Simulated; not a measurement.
Gas-phase electronic energies from the program, PBE0-D4/def2-TZVP geometries. CCSD(T)/CBS is the MP2 limit (def2-TZVPP, def2-QZVPP) plus CCSD(T) − MP2 in def2-TZVPP, frozen cores. DFT in def2-TZVPP. B3LYP here is the variant with VWN-RPA as its local correlation; programs differ in this. For Br outer-core shells are correlated without core-valence functions, which leaves a few kJ/mol of doubt a bond. Scalar relativity is left out up to krypton. Each species was taken in one conformer, which may not be the lowest.

Reaction (substitution at a C–N bond): `FCNCF` + HBr → `FCBr` + `NCF`

```csv
level,ΔE (kJ/mol),difference from CCSD(T)/CBS
PBE-D4,16.4,-3.1
r2SCAN-D4,18.7,-0.8
PBE0-D4,20.3,0.8
B3LYP-D4,19.0,-0.5
ωB97X-V,23.0,3.5
ωB97M-V,21.5,2.0
B2PLYP,18.1,-1.4
PBE,14.6,-4.9
r2SCAN,18.0,-1.5
PBE0,18.7,-0.8
B3LYP,16.5,-3.0
HF/def2-TZVPP,23.0,3.5
MP2/def2-TZVPP,19.8,0.3
SCS-MP2/def2-TZVPP,19.0,-0.5
CCSD/def2-TZVPP,22.8,3.3
CCSD(T)/def2-TZVPP,21.9,2.4
HF/def2-QZVPP,22.9,3.4
MP2/def2-QZVPP,18.4,-1.1
SCS-MP2/def2-QZVPP,17.7,-1.8
HF/CBS(def2),22.9,3.4
MP2/CBS(def2),17.4,-2.1
CCSD/CBS(def2),20.4,0.9
CCSD(T)/CBS,19.5,0
```

Largest T1 diagnostic among the species: 0.011.

From PBE to PBE0 (25 % exact exchange), in def2-TZVPP and without D4, ΔE moves by +4.1 kJ/mol.

CCSD(T)/CBS has its own doubt, a few kJ/mol and more with outer-core shells, so smaller differences from it don't rank the levels.

Wall times of runs on species here (2 to 10 atoms): PBE-D4/def2-TZVPP single point (4 runs), 0.55 to 3.4 s each on 2 to 4 threads; PBE0-D4/def2-TZVP vibrational analysis (3 runs), 3.5 to 32 s each on 2 threads. They ran on various AMD EPYC and Arm Neoverse processors (where recorded). Some hosts were shared with other jobs. The program was a development build.
